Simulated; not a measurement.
Rn I, 86 electrons, occupied as [Rn]. All-electron calculation, scalar-relativistic Kohn-Sham, LB94 model potential, spin-unpolarised, spherical densities, finite nucleus; Fermi nuclear charge, rms radius 5.6915 fm. Program: a radial shooting solver on a logarithmic mesh with Libxc functionals.

X-ray form factor f0, the Fourier transform of the density (f0(0) = 86):

sin(theta)/lambda (1/angstrom),f0 (electrons)
0.05,84.684
0.1,81.274
0.15,76.885
0.2,72.410
0.25,68.241
0.3,64.436
0.4,57.683
0.5,51.793
0.6,46.679
0.8,38.533
1,32.365
1.25,26.296
1.5,21.656
2,16.095

Time and hardware: the run behind this took 9.1 s of wall time on one thread (processor not recorded).
